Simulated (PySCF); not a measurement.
One of the candidates below gave these computed data.

All candidates are C8H11F3.

- 1H NMR: chemical shifts (computed TMS as zero) by class: 6.07 (1 H), 5.87 (1 H), 5.69 (1 H), 5.65 (1 H), 5.09 (2 H), 2.83 (2 H), 1.88 (3 H) ppm [GIAO PBE0/pcSseg-1]
- NMR, other nuclei: isotropic shieldings of nuclei other than C and H, by class: 293 (2 F), 414 (1 F) ppm [GIAO PBE0/pcSseg-1]
- Rotational structure: rotational constants A, B, C: 1.603, 0.693, 0.659 GHz [GFN2-xTB]
- 13C NMR: chemical shifts (computed TMS as zero) by class: 144.6 (1 C), 143.3 (1 C), 135.6 (1 C), 129.2 (1 C), 125.3 (1 C), 85.3 (1 C), 42.7 (1 C), 27.1 (1 C) ppm [GIAO PBE0/pcSseg-1]
- Dipole: 3.61 D [PBE0/pcSseg-1]

Electronic properties: PySCF, gas phase, density fitting. Levels stand in brackets. Isolated species at its GFN2-xTB geometry (one conformer only). Each NMR value is the plain mean over a class of atoms that symmetry, rotation or inversion makes alike.

Question: Which candidate is it?
A. `C=C(C(F)=C(F)F)C(C)(C)C`
B. `C=CC(F)(F)C/C=C(/C)CF`
C. `FC(F)(F)C[C@H]1[C@@H]2CC[C@H]1C2`
D. `CC[C@]12C[C@](C(F)(F)F)(C1)C2`
E. `C=C1C[C@@H](C(F)(F)F)[C@@H]1CC`

Answer: B. It is `C=CC(F)(F)C/C=C(/C)CF`. Numbering: `[CH2:1]=[CH:2][C:3]([F:4])([F:5])[CH2:6]/[CH:7]=[C:8](/[CH3:9])[CH2:10][F:11]`. Its formula, C8H11F3, gives 2 degrees of unsaturation: 0 rings and 2 π bonds in the structure found. 8 carbons fall into 8 classes; from least to most shielded: alkene CH carbon [C2] (144.6 ppm), fully substituted alkene carbon [C8] (143.3 ppm), alkene CH carbon [C7] (135.6 ppm), CF2 carbon [C3] (129.2 ppm), terminal =CH2 carbon [C1] (125.3 ppm), sp3 C–F carbon [C10] (85.3 ppm), allylic carbon [C6] (42.7 ppm), allylic carbon [C9] (27.1 ppm). Hydrogen classes from least to most shielded: 1 H on an alkene CH carbon, C2 (6.07 ppm), 1 H on an alkene CH carbon, C7 (5.87 ppm), 1 H on a terminal =CH2 carbon, C1 (5.69 ppm), 1 H on a terminal =CH2 carbon, C1 (5.65 ppm), 2 H on an sp3 C–F carbon, C10 (5.09 ppm, a mean of values up to 0.6 ppm apart in this geometry), 2 H on an allylic carbon, C6 (2.83 ppm), 3 H on an allylic carbon, C9 (1.88 ppm). The other shieldings belong to: 293 ppm, fluorine of a CF2 group [F4/F5]; 414 ppm, alkyl fluorine [F11]. The optimised geometry has point group C1 and is an asymmetric top.

The others, at the same levels:
- `C=C(C(F)=C(F)F)C(C)(C)C` fails: it has 6 carbon classes against 8; its computed 13C shifts are 169.1 (1 C), 155.4 (1 C), 141.4 (1 C), 123.7 (1 C), 38.0 (1 C), 31.4 (3 C) ppm, 1H shifts are 5.69 (1 H), 5.68 (1 H), 1.29 (9 H) ppm and rotational constant A is 1.830 GHz (against 1.603 GHz).
- `FC(F)(F)C[C@H]1[C@@H]2CC[C@H]1C2` fails: it has 6 carbon classes against 8; its computed 13C shifts are 136.8 (1 C), 47.5 (1 C), 43.3 (2 C), 36.9 (1 C), 36.1 (1 C), 30.3 (2 C) ppm, 1H shifts are 2.32 (2 H), 2.30 (2 H), 1.95 (1 H), 1.78 (2 H), 1.73 (2 H), 1.58 (1 H), 0.92 (1 H) ppm and rotational constant A is 2.509 GHz (against 1.603 GHz).
- `C=C1C[C@@H](C(F)(F)F)[C@@H]1CC` fails: its computed 13C shifts are 156.8 (1 C), 137.1 (1 C), 114.6 (1 C), 48.6 (1 C), 42.3 (1 C), 32.3 (1 C), 30.3 (1 C), 13.5 (1 C) ppm, 1H shifts are 5.39 (1 H), 5.34 (1 H), 2.99 (1 H), 2.91 (1 H), 2.89 (1 H), 2.33 (1 H), 1.82 (1 H), 1.29 (1 H), 1.03 (3 H) ppm and rotational constant A is 1.413 GHz (against 1.603 GHz).
- `CC[C@]12C[C@](C(F)(F)F)(C1)C2` fails: it has 6 carbon classes against 8; its computed 13C shifts are 133.4 (1 C), 49.3 (3 C), 40.1 (1 C), 36.2 (1 C), 28.5 (1 C), 12.1 (1 C) ppm, 1H shifts are 1.62 (6 H), 1.61 (2 H), 0.99 (3 H) ppm and rotational constant A is 2.632 GHz (against 1.603 GHz).

Each candidate is one conformer, not necessarily the lowest. The conformers computed, where there is a choice (atom-mapped SMILES and torsion angles):
- `[CH2:1]=[CH:2][C:3]([F:4])([F:5])[CH2:6]/[CH:7]=[C:8](/[CH3:9])[CH2:10][F:11]`: C1–C2–C3–F4 135°, C2–C3–C6–C7 59°, C3–C6–C7–C8 -114°, C7–C8–C10–F11 55°
- `[CH2:1]=[C:2]([C:3]([F:4])=[C:5]([F:6])[F:7])[C:8]([CH3:9])([CH3:10])[CH3:11]`: C1–C2–C3–F4 -136°, C1–C2–C8–C9 -19°
- `[CH2:1]=[C:2]1[CH2:3][C@@H:4]([C:5]([F:6])([F:7])[F:8])[C@@H:9]1[CH2:10][CH3:11]`: C3–C4–C5–F6 174°, C4–C9–C10–C11 74°
- `[CH3:1][CH2:2][C@:3]12[CH2:4][C@:5]([C:6]([F:7])([F:8])[F:9])([CH2:10]1)[CH2:11]2`: C1–C2–C3–C4 61°, C4–C5–C6–F7 60°

The conformers of `FC(F)(F)C[C@H]1[C@@H]2CC[C@H]1C2` aren't listed.

Timing: 5 timed runs behind this (PBE0/pcSseg-1 NMR shielding; inputs of 22 atoms) took 45 s to 2.8 min of wall time each (median 94 s), on one thread of Arm Neoverse N1 (where recorded). Some hosts were shared with other jobs.
